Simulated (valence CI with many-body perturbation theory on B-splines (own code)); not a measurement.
Bh LVII: E2, M1 decay

Level of theory: valence CI with perturbative core correlation (CI+MBPT): five valence electrons over a frozen Dirac-Fock core [Kr] 4d10, radial functions for each j: 7 s, 7 p, 7 d, 7 f, 4 g, 2 h, with the one-electron correlation potential Σ1 (screened to all orders), the two-electron term Σ2, the three-electron term Σ3, Breit, model QED; selected single and double excitations, second order for the rest, scaled by the run's own slope (own B-spline code, finite nucleus).

The last digits are not significant, and no measured levels were compared; by estimate large intervals hold to a few tenths of a per cent, small ones and those within an open d or f shell to about a per cent. Among the levels kept, up to 940 cm⁻¹ of a level comes from second order outside the variational space, and about a tenth of that is noise between levels of different J, which matters for small intervals. Only levels of the ground parity were solved; by the run's estimate the other parity begins above the list, which can be wrong where configurations are misplaced. The start configuration was taken from a lighter ion of the sequence.

Lines 1 to 50 of 120 in falling wavelength, among levels below 1416800 cm⁻¹, chosen from the decays that carry over 1 % of a level's rate. Wavelengths and rates use the calculated energies. Electric multipoles are in the length gauge, E1 and E2 with the static RPA response of the core. Weak lines are less certain than strong ones. Lines between different terms over intervals too small for the method are left out, as are lines whose strength nearly cancels. Branching is blank where the lifetime is uncertain.

Levels are named by their leading jj configuration (3d3/2^4 stands for four electrons in 3d with j = 3/2), which in mixed levels can hold well under half, so a name can repeat and another be missing. Letters in brackets count levels of one name in rising energy.

| λ vac (nm) | Upper | Lower | Type | A (s⁻¹) | Branch % |
| --- | --- | --- | --- | --- | --- |
| 1602 | (4f5/2^4 4f7/2) J=13/2 | (4f5/2^4 4f7/2) J=11/2 [a] | M1 | 2.84e+00 | 1.3 |
| 1089 | (4f5/2^3 4f7/2^2) J=17/2 [b] | (4f5/2^3 4f7/2^2) J=15/2 [b] | M1 | 6.38e+00 | 1.8 |
| 774.2 | (4f5/2^4 4f7/2) J=11/2 [a] | (4f5/2^4 4f7/2) J=9/2 [a] | M1 | 3.10e+01 | 100.0 |
| 513.6 | (4f5/2^4 4f7/2) J=1/2 | (4f5/2^4 4f7/2) J=3/2 [a] | M1 | 3.13e+02 | 87.1 |
| 461.6 | (4f5/2^4 4f7/2) J=3/2 [b] | (4f5/2^4 4f7/2) J=5/2 [b] | M1 | 9.33e+01 | 1.1 |
| 400.6 | (4f5/2^4 4f7/2) J=9/2 [b] | (4f5/2^4 4f7/2) J=7/2 [b] | M1 | 2.38e+02 | 5.1 |
| 334.0 | (4f5/2^4 4f7/2) J=13/2 | (4f5/2^4 4f7/2) J=15/2 | M1 | 2.22e+02 | 98.7 |
| 323.0 | (4f5/2^4 4f7/2) J=11/2 [b] | (4f5/2^4 4f7/2) J=9/2 [b] | M1 | 2.73e+02 | 9.7 |
| 300.1 | (4f5/2^3 4f7/2^2) J=21/2 | (4f5/2^3 4f7/2^2) J=17/2 [a] | E2 | 3.91e-07 |  |
| 298.7 | (4f5/2^3 4f7/2^2) J=19/2 | (4f5/2^3 4f7/2^2) J=17/2 [a] | M1 | 4.75e+02 | 97.6 |
| 246.8 | (4f5/2^3 4f7/2^2) J=17/2 [b] | (4f5/2^3 4f7/2^2) J=17/2 [a] | M1 | 1.68e+01 | 4.7 |
| 233.9 | (4f5/2^4 4f7/2) J=5/2 [b] | (4f5/2^4 4f7/2) J=7/2 [b] | M1 | 6.71e+02 | 1.4 |
| 201.2 | (4f5/2^4 4f7/2) J=9/2 [b] | (4f5/2^4 4f7/2) J=11/2 [a] | M1 | 4.46e+02 | 9.5 |
| 174.7 | (4f5/2^4 4f7/2) J=9/2 [a] | (4f5/2^4 4f7/2) J=7/2 [a] | M1 | 3.63e+03 | 99.2 |
| 173.8 | (4f5/2^3 4f7/2^2) J=17/2 [b] | (4f5/2^3 4f7/2^2) J=15/2 [a] | M1 | 1.34e+01 | 3.8 |
| 165.8 | (4f5/2^3 4f7/2^2) J=13/2 [c] | (4f5/2^3 4f7/2^2) J=11/2 [a] | M1 | 1.92e+03 | 1.4 |
| 159.7 | (4f5/2^4 4f7/2) J=9/2 [b] | (4f5/2^4 4f7/2) J=9/2 [a] | M1 | 5.76e+02 | 12.3 |
| 134.4 | (4f5/2^4 4f7/2) J=11/2 [b] | (4f5/2^4 4f7/2) J=13/2 | M1 | 1.50e+03 | 53.1 |
| 129.7 | (4f5/2^3 4f7/2^2) J=5/2 [c] | (4f5/2^3 4f7/2^2) J=3/2 [a] | M1 | 4.44e+03 | 2.6 |
| 124.0 | (4f5/2^4 4f7/2) J=11/2 [b] | (4f5/2^4 4f7/2) J=11/2 [a] | M1 | 6.85e+02 | 24.3 |
| 122.6 | (4f5/2^4 4f7/2) J=7/2 [b] | (4f5/2^4 4f7/2) J=5/2 [a] | M1 | 8.07e+03 | 35.9 |
| 106.9 | (4f5/2^4 4f7/2) J=11/2 [b] | (4f5/2^4 4f7/2) J=9/2 [a] | M1 | 3.63e+02 | 12.9 |
| 105.4 | (4f5/2^4 4f7/2) J=7/2 [b] | (4f5/2^4 4f7/2) J=7/2 [a] | M1 | 4.59e+03 | 20.4 |
| 86.16 | (4f5/2^4 4f7/2) J=5/2 [b] | (4f5/2^4 4f7/2) J=3/2 [a] | M1 | 4.90e+03 | 10.2 |
| 84.56 | (4f5/2^4 4f7/2) J=3/2 [b] | (4f5/2^4 4f7/2) J=1/2 | M1 | 4.80e+02 | 5.5 |
| 83.42 | (4f5/2^4 4f7/2) J=9/2 [b] | (4f5/2^4 4f7/2) J=7/2 [a] | M1 | 3.42e+03 | 73.1 |
| 80.87 | (4f5/2^4 4f7/2) J=7/2 [c] | (4f5/2^4 4f7/2) J=5/2 [b] | M1 | 4.05e+03 | 14.0 |
| 80.41 | (4f5/2^4 4f7/2) J=5/2 [b] | (4f5/2^4 4f7/2) J=5/2 [a] | M1 | 4.24e+03 | 8.8 |
| 72.64 | (4f5/2^4 4f7/2) J=5/2 [b] | (4f5/2^4 4f7/2) J=7/2 [a] | M1 | 3.32e+03 | 6.9 |
| 72.61 | (4f5/2^4 4f7/2) J=3/2 [b] | (4f5/2^4 4f7/2) J=3/2 [a] | M1 | 8.53e+02 | 9.8 |
| 70.70 | (4f5/2^4 4f7/2) J=7/2 [c] | (4f5/2^4 4f7/2) J=9/2 [b] | M1 | 2.12e+03 | 7.3 |
| 69.09 | (4f5/2^3 4f7/2^2) J=13/2 [a] | (4f5/2^4 4f7/2) J=11/2 [b] | M1 | 5.36e+03 | 1.5 |
| 68.48 | (4f5/2^4 4f7/2) J=3/2 [b] | (4f5/2^4 4f7/2) J=5/2 [a] | M1 | 7.74e+02 | 8.9 |
| 60.65 | (4f5/2^3 4f7/2^2) J=7/2 [a] | (4f5/2^4 4f7/2) J=9/2 [b] | M1 | 8.50e+03 | 1.3 |
| 60.09 | (4f5/2^4 4f7/2) J=7/2 [c] | (4f5/2^4 4f7/2) J=7/2 [b] | M1 | 1.15e+03 | 4.0 |
| 59.43 | (4f5/2^3 4f7/2^2) J=11/2 [a] | (4f5/2^4 4f7/2) J=9/2 [b] | M1 | 1.36e+04 | 3.2 |
| 57.86 | (4f5/2^3 4f7/2^2) J=9/2 [b] | (4f5/2^4 4f7/2) J=11/2 [b] | M1 | 1.46e+04 | 4.4 |
| 57.34 | (4f5/2^3 4f7/2^2) J=5/2 [b] | (4f5/2^4 4f7/2) J=5/2 [b] | M1 | 2.28e+04 | 4.2 |
| 57.30 | (4f5/2^3 4f7/2^2) J=3/2 [b] | (4f5/2^4 4f7/2) J=3/2 [b] | M1 | 3.32e+04 | 12.2 |
| 52.67 | (4f5/2^3 4f7/2^2) J=7/2 [a] | (4f5/2^4 4f7/2) J=7/2 [b] | M1 | 5.52e+04 | 8.2 |
| 50.97 | (4f5/2^3 4f7/2^2) J=3/2 [b] | (4f5/2^4 4f7/2) J=5/2 [b] | M1 | 4.58e+04 | 16.8 |
| 49.96 | (4f5/2^3 4f7/2^2) J=7/2 [b] | (4f5/2^4 4f7/2) J=9/2 [b] | M1 | 6.08e+03 | 2.0 |
| 49.07 | (4f5/2^3 4f7/2^2) J=9/2 [b] | (4f5/2^4 4f7/2) J=9/2 [b] | M1 | 1.14e+05 | 34.6 |
| 49.00 | (4f5/2^4 4f7/2) J=7/2 [c] | (4f5/2^4 4f7/2) J=9/2 [a] | M1 | 4.64e+03 | 16.0 |
| 48.86 | (4f5/2^3 4f7/2^2) J=9/2 [a] | (4f5/2^4 4f7/2) J=9/2 [a] | M1 | 6.32e+04 | 7.7 |
| 48.61 | (4f5/2^3 4f7/2^2) J=15/2 [a] | (4f5/2^4 4f7/2) J=13/2 | M1 | 4.47e+04 | 11.3 |
| 48.26 | (4f5/2^3 4f7/2^2) J=9/2 [d] | (4f5/2^4 4f7/2) J=11/2 [b] | M1 | 2.36e+04 | 6.8 |
| 48.19 | (4f5/2^3 4f7/2^2) J=11/2 [c] | (4f5/2^4 4f7/2) J=11/2 [b] | M1 | 2.06e+05 |  |
| 47.23 | (4f5/2^3 4f7/2^2) J=11/2 [a] | (4f5/2^4 4f7/2) J=13/2 | M1 | 4.69e+03 | 1.1 |
| 46.37 | (4f5/2^3 4f7/2^2) J=9/2 [c] | (4f5/2^4 4f7/2) J=9/2 [b] | M1 | 6.61e+03 | 2.9 |

Cost: the calculation behind this took 6.1 min of wall time on one thread of Intel Xeon at 2.3 GHz. The host was shared with other jobs, which can slow a run.
